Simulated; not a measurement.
Neutral thorium inside a hard spherical wall (all orbitals vanish at R), configuration held at [Rn] 6d2 7s2 and not refilled when levels cross. All-electron calculation, scalar-relativistic Kohn-Sham, PBEsol, spin-polarised, spherical densities, finite nucleus; open shells are filled with parallel spins first (spin-orbit coupling, left out, can overturn this in heavy ions); Fermi nuclear charge, rms radius 5.7848 fm. Program: a radial shooting solver on a logarithmic mesh with Libxc functionals. Eigenvalues in eV for spin up, with the zero of energy where the potential of the charges vanishes at infinity; a dash marks a level that is unbound or too diffuse for the functional's potential to be trusted. A positive occupied level is held by the wall or, in an anion where self-interaction has pushed it up, behind a barrier. The pressure on the wall is -dE/dV.

| R (bohr) | E (hartree) | kinetic (hartree) | e(6s) | e(6p) | e(7s) | e(6d) | e(7p, empty) | e(7d, empty) | pressure (GPa) |
|---|---|---|---|---|---|---|---|---|---|
| free | -26426.9346 | 30766.094 | -45.963 | -23.586 | -4.738 | -3.475 | -1.372 | - | 0 |
| 12 | -26426.9343 | 30766.097 | -45.938 | -23.562 | -4.720 | -3.454 | -1.290 | 1.805 | 0.00495 |
| 10 | -26426.9323 | 30766.117 | -45.825 | -23.452 | -4.633 | -3.359 | -1.058 | 2.951 | 0.0575 |
| 8 | -26426.9160 | 30766.235 | -45.292 | -22.942 | -4.184 | -2.915 | -0.135 | 5.736 | 0.700 |
| 7 | -26426.8825 | 30766.433 | -44.571 | -22.262 | -3.482 | -2.295 | 1.145 | 8.717 | 2.56 |
| 6 | -26426.7874 | 30766.915 | -43.193 | -20.988 | -1.862 | -1.029 | 3.906 | 14.198 | 10.1 |
| 4 | -26425.4811 | 30772.555 | -35.097 | -13.500 | 13.833 | 8.611 | 27.193 | 49.735 | 278 |
| 3 | -26420.7146 | 30791.197 | -20.700 | 2.271 | 55.890 | 31.546 | 80.871 | 118.24 | 2610 |
| 2 | -26387.2567 | 30903.857 | 44.207 | 84.468 | 256.98 | 143.96 | 311.99 | 381.74 | 50200 |
| 1.5 | -26294.8546 | 31182.801 | 208.73 | 283.32 | 658.90 | 379.20 | 750.18 | 847.22 | 369000 |

Time and hardware: 10 timed runs behind this took 0.28 to 0.31 s of wall time each (median 0.29 s), on one thread (processor not recorded).
